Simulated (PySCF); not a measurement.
# Which orbitals make which state

Compound: Ga(SbMe3)F3, C3H9F3GaSb.
SMILES: `[CH3][Sb]([CH3])([CH3])->[Ga]([F])([F])[F]`

Computed, not measured: PySCF 2.14.0, density-fitted response routines, TDDFT PBE0/def2-SVPD, vertical, gas phase, core orbitals frozen in the response, def2 core potentials past Kr. Isolated species at its PBE0-D3(BJ)/def2-SVP geometry, gas phase. Spin–orbit coupling is left out.

Orbital energies (eV): HOMO-3 -10.21, HOMO-2 -9.81, HOMO-1 -9.80, HOMO -8.34, LUMO -0.63, LUMO+1 -0.62, LUMO+2 -0.43.

Question: Among the lowest singlets, which states do these configurations lead, and at what energies: HOMO→LUMO+1, HOMO→LUMO?

Answer: 

| state | leading configuration | weight | Δε (eV) | E (eV) | E − Δε (eV) | f | other configurations |
| --- | --- | --- | --- | --- | --- | --- | --- |
| S1 | HOMO→LUMO | 0.81 | 7.71 | 6.66 | -1.04 | 0.083 | H→L+1 (14%) |
| S2 | HOMO→LUMO+1 | 0.81 | 7.72 | 6.67 | -1.04 | 0.084 | H→L (13%) |

E − Δε runs from -1.04 to -1.04 eV.  Δε is the difference of the two orbital energies.

H and L stand for HOMO and LUMO. The other states: S3 7.03 eV, f 0.450, H→L+2 (94%); S4 7.21 eV, f 0.033, H→L+3 (98%); S5 7.79 eV, f 0.0001, H-2/H-1→L (≥50%), H-2/H-1→L+1 (≥29%); S6 8.05 eV, f 0.055, H-2/H-1→L (≥42%), H-2/H-1→L+1 (≥35%); S7 8.08 eV, f 0.086, H-2/H-1→L+1 (≥41%), H-2/H-1→L (≥28%), H-2/H-1→L+2 (≥13%); S8 8.17 eV, f 0.117, H→L+4 (46%), H-2/H-1→L+1 (≥19%), H-2/H-1→L (≥13%); S9 8.20 eV, f 0.0001, H-3→L+2 (77%), H-3→L (9%); S10 8.31 eV, f 0.031, H-2/H-1→L+2 (≥22%), H→L+4 (19%), H-4→L+2 (17%); S11 8.34 eV, f 0.023, H-5→L+2 (28%), H-2/H-1→L+2 (≥23%), H-6→L+2 (9%); S12 8.34 eV, f 0.052, H→L+4 (23%), H-2/H-1→L+2 (≥12%), H-2/H-1→L (≥10%); S13 8.43 eV, f 0.029, H-6→L+2 (29%), H-3→L (11%), H-3→L+1 (10%); S14 8.45 eV, f 0.023, H-7→L+2 (26%), H-3→L+1 (22%), H-3→L (18%).

Question: Pair triplets and singlets of the same leading configuration (75% or more in both) and give the splittings.

Answer: 

```tsv
configuration	triplet	E(T) (eV)	singlet	E(S) (eV)	E(S) − E(T) (eV)
HOMO→LUMO	T1	5.78	S1	6.66	+0.88
HOMO→LUMO+1	T2	5.80	S2	6.67	+0.88
```

The 4 triplets are Tamm–Dancoff values, the singlets full response.

Timing: the TDDFT PBE0/def2-SVPD run behind this (17 atoms in its input) took 1.9 min (wall time) on one thread of Arm Neoverse V2, with a peak memory of 1.4 GiB. The host was shared with other jobs, which can slow a run.
